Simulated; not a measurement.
Results of a calculation; reference values are marked as such.
The mean radii <r> (bohr) of the occupied orbitals of an atom or ion are listed with their occupations. Level of theory: scalar-relativistic Kohn-Sham, LDA (Slater exchange, Perdew-Wang correlation), spin-polarised, spherical densities, finite nucleus; Fermi nuclear charge, rms radius of each element as measured or else 0.836 A^(1/3) + 0.57 fm (a radial shooting solver on a logarithmic mesh with Libxc functionals).

| orbital | occ. | <r> |
|---|---|---|
| 1s down | 1 | 0.01367 |
| 1s up | 1 | 0.01367 |
| 2s up | 1 | 0.05737 |
| 2s down | 1 | 0.05737 |
| 2p up | 3 | 0.05341 |
| 2p down | 3 | 0.05341 |
| 3s up | 1 | 0.1480 |
| 3s down | 1 | 0.1480 |
| 3p up | 3 | 0.1522 |
| 3p down | 3 | 0.1522 |
| 3d up | 5 | 0.1384 |
| 3d down | 5 | 0.1384 |
| 4s up | 1 | 0.3205 |
| 4s down | 1 | 0.3205 |
| 4p up | 3 | 0.3452 |
| 4p down | 3 | 0.3452 |
| 4d up | 5 | 0.3581 |
| 4d down | 5 | 0.3581 |
| 4f up | 7 | 0.3545 |
| 4f down | 7 | 0.3545 |
| 5s up | 1 | 0.6661 |
| 5s down | 1 | 0.6658 |
| 5p up | 3 | 0.7490 |
| 5p down | 3 | 0.7485 |
| 5d up | 5 | 0.8753 |
| 5d down | 5 | 0.8748 |
| 6s up | 1 | 1.416 |
| 6s down | 1 | 1.418 |
| 6p up | 3 | 1.674 |
| 6p down | 3 | 1.679 |
| 5f up | 1 | 1.258 |

Name the element and its charge. Open shells, if any, are filled with parallel spins first.

Answer. Z = 92, uranium, charge +5: U5+ in [Rn] 5f1. The 1s radius gives Z: for a bare nucleus <r> = (2 gamma + 1)/(2Z) with gamma = sqrt(1 - (Z/c)^2), 0.01349 bohr for Z = 92, and screening makes it slightly larger (0.01367 here). The occupations add up to 87, and the charge is Z minus that.

The run behind this needed 0.29 s (wall time) on one thread (processor not recorded).
